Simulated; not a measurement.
Species: At LXXXI. Configuration: [He] 2s2 2p1.

All-electron calculation, non-relativistic Kohn-Sham, LB94 model potential, spin-polarised, spherical densities, point nucleus; open shells are filled with parallel spins first (spin-orbit coupling, left out, can overturn this in heavy ions); relativity is left out, which matters for an element this heavy. Program: a radial shooting solver on a logarithmic mesh with Libxc functionals.

Energy parts (eV):
kinetic: 264988.05
electron-nucleus: -535269.75
Hartree: 7491.59
(The LB94 potential has no energy functional, so no total or exchange-correlation energy is given.)

Orbitals (lengths in bohr, moments of r in powers of bohr; <r^-3> diverges for s and p1/2):
| orbital | occ. | eigenvalue (eV) | <r^-3> | <r> | <r^4> |
|---|---|---|---|---|---|
| 1s down | 1 | -95173.92 | - | 0.01774 | 4.423e-07 |
| 1s up | 1 | -95161.96 | - | 0.01775 | 4.429e-07 |
| 2s up | 1 | -22989.51 | - | 0.07211 | 0.00006039 |
| 2s down | 1 | -22937.46 | - | 0.07218 | 0.00006063 |
| 2p up | 1 | -22774.47 | 23980 | 0.06045 | 0.00003622 |
| 2p down | 0 | -22726.21 | 24010 | 0.06046 | 0.00003631 |
| 3s up | 0 | -10102.07 | - | 0.1636 | 0.001327 |
| 3s down | 0 | -10087.44 | - | 0.1638 | 0.001332 |
| 3p up | 0 | -10036.31 | 6989 | 0.1524 | 0.001066 |
| 3p down | 0 | -10023.39 | 6990 | 0.1525 | 0.001070 |

The highest occupied level is 2p up at -22774 eV. The spin density at the nucleus is 39.01 e/bohr^3 (1s -9.56, 2s 48.57). For comparison, the ionisation energy in NIST's Atomic Spectra Database is 26090 eV (theoretical). In exact Kohn-Sham theory the highest level is minus the ionisation energy, but local and semilocal functionals leave it too shallow, through self-interaction and a potential that decays too fast; potentials with the right tail come closer. The electron density at the nucleus is 4.337e+05 e/bohr^3. Summed over all electrons, <r^2> = 0.01738 bohr^2, which gives a Langevin (diamagnetic) susceptibility term of -0.0138 x 10^-6 cm^3/mol.

Timing: the calculation behind this needed 0.14 s of wall time on one thread (processor not recorded).
